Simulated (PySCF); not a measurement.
Highest harmonic wavenumber (cm⁻¹) of eight compounds of closed-shell metals: PBE-D3(BJ) beside PBE0-D3(BJ), computed with PySCF for isolated molecules in the bases named; differences from unrounded values. The eight are the first of their class met in an unordered collection, after screening for sound electronic states; none was chosen by its value. Each level has its own optimised geometry.

```json
[
 {"molecule": "GaClBr₂, SMILES [Ga]([Br])([Br])[Cl]", "basis": "def2-SVP", "PBE0-D3(BJ)": "451", "PBE-D3(BJ)": "432", "difference": "-19"},
 {"molecule": "Al(H)(OH)2(MeCN) (C2H6AlNO2), SMILES CC#N.[OH][AlH][OH] (of its parts, which are bonded in the computed structure), neutral, multiplicity 1", "basis": "def2-SVP", "PBE0-D3(BJ)": "3982", "PBE-D3(BJ)": "3804", "difference": "-177"},
 {"molecule": "Ga(H)2(Cl)(MeCN) (C₂H₅ClGaN), SMILES CC#N.[Cl][GaH2] (of its parts, which are bonded in the computed structure), neutral, multiplicity 1", "basis": "def2-SVP", "PBE0-D3(BJ)": "3188", "PBE-D3(BJ)": "3089", "difference": "-99"},
 {"molecule": "Cl2GaHSe, SMILES [Cl][Ga]([SeH])[Cl]", "basis": "def2-SVP", "PBE0-D3(BJ)": "2456", "PBE-D3(BJ)": "2360", "difference": "-96"},
 {"molecule": "Ga(H)(Me)2 (C₂H₇Ga), SMILES [CH3][GaH][CH3]", "basis": "def2-SVP", "PBE0-D3(BJ)": "3170", "PBE-D3(BJ)": "3086", "difference": "-85"},
 {"molecule": "Al(Cl)(NHMe)(OH) (CH5AlClNO), SMILES C[NH][Al]([OH])[Cl]", "basis": "def2-SVP", "PBE0-D3(BJ)": "4001", "PBE-D3(BJ)": "3829", "difference": "-172"},
 {"molecule": "Al(Cl)(Br)(vinyl) (C2H3AlBrCl), SMILES [Cl][Al]([CH]=C)[Br]", "basis": "def2-SVP", "PBE0-D3(BJ)": "3224", "PBE-D3(BJ)": "3128", "difference": "-96"},
 {"molecule": "CH4AlFOS, SMILES C[O][Al]([F])[SH]", "basis": "def2-SVP", "PBE0-D3(BJ)": "3108", "PBE-D3(BJ)": "3004", "difference": "-104"}
]
```

PBE-D3(BJ) lies below PBE0-D3(BJ) in 8 and above it in 0 of the eight; the mean signed difference is -106 and the largest -177 cm⁻¹.
